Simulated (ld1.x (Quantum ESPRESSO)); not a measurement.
## Logarithmic derivatives: manganese (Mn), TM semilocal

- Element: manganese
- Generator: ld1.x (Quantum ESPRESSO) 7.5
- Type: norm-conserving Troullier–Martins (semilocal form)
- Functional: PBE
- Relativity: scalar-relativistic
- Frozen core: [Ar]
- Valence charge: 7
- Reference configuration: 3d5 4s2 4p0
- Partial waves: 4s (bound): rc 2.00 bohr; 3d (bound): rc 1.35 bohr; 4p (bound, empty): rc 2.40 bohr
- Local potential: the p channel
- Core correction: Bessel-smoothed model core inside 1.05 bohr

The phase is arctan(r·u′/u) with u = r·R(r), unwrapped; energies in Ry, scanned from -2 to 5 Ry. A pole is an energy at which the radial function vanishes at the test radius. The pseudo phase is shifted by a multiple of π to meet the all-electron one at the reference energy, and phase errors are pseudo minus all-electron; the curves can meet again beyond the range given. Levels narrower than the energy grid can be missing from the lists of poles.

```
channel  radius (bohr)  reference energy (Ry)  poles, all-electron  poles, pseudo  unbroken range about the reference energy with phases within 0.05 rad  phase error 1 Ry above the reference energy (rad)
      s           2.58                  -0.38                 1.75           1.57                                                              below 2.3                                             -0.010
      p           2.58                  -0.10                 2.73           2.37                                                              below 2.7                                             -0.028
      d           2.58                  -0.50          -0.34, 4.38    -0.34, 4.62                                                              below 1.4                                             +0.005
```

Phases in the d channel:

```tsv
E (Ry)	all-electron	pseudo
-2.00	1.300	1.300
-1.52	1.254	1.254
-1.04	1.146	1.147
-0.56	-0.472	-0.471
-0.08	-1.764	-1.762
0.40	-1.923	-1.919
0.88	-2.109	-2.097
1.36	-2.519	-2.472
1.84	-3.488	-3.377
2.32	-4.189	-4.129
2.80	-4.449	-4.415
3.28	-4.572	-4.548
3.76	-4.646	-4.625
4.24	-4.699	-4.679
4.72	-4.743	-4.721
```

Cost: the calculation behind this took 1.4 s of wall time on one thread (processor not recorded).
